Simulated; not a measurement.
Results of a calculation; reference values are marked as such.
Correlation energies from several functionals, in hartree. Species: Bh [Rn] 5f14 6d5 7s2; Zn2+ [Ar] 3d10; Fr4+ [Hg] 6p3; He+ 1s1; Mo [Kr] 4d5 5s1. Level of theory: non-relativistic Kohn-Sham, r2SCAN, spin-polarised, spherical densities, point nucleus; meta-GGA in the generalised Kohn-Sham scheme (a radial shooting solver on a logarithmic mesh with Libxc functionals). Every spin shell is full or empty, so the densities are truly spherical. Functionals are evaluated on that one density, not self-consistently.

functional       Bh     Zn2+     Fr4+         He+       Mo
PW92        -11.541  -2.5745  -8.8834   -0.029449  -3.8160
Chachiyo    -11.422  -2.5358  -8.7897   -0.029221  -3.7600
PBE         -6.9797  -1.3621  -5.2260  -0.0061511  -2.0834
PBEsol      -7.7621  -1.5566  -5.8450  -0.0084325  -2.3706
LYP         -5.9048  -1.3729  -4.5709           0  -1.9999
AM05        -10.945  -2.3738  -8.3875   -0.025733  -3.5438
TPSS        -6.9725  -1.3651  -5.2216           0  -2.0800
revTPSS     -7.0226  -1.3849  -5.2617           0  -2.1075
SCAN        -7.0461  -1.3650  -5.2486           0  -2.0859
Tao-Mo      -6.8546  -1.2995  -5.1134           0  -2.0002

Time and hardware: 5 timed runs behind this took 0.05 to 0.33 s of wall time each (median 0.16 s), on one thread (processor not recorded).
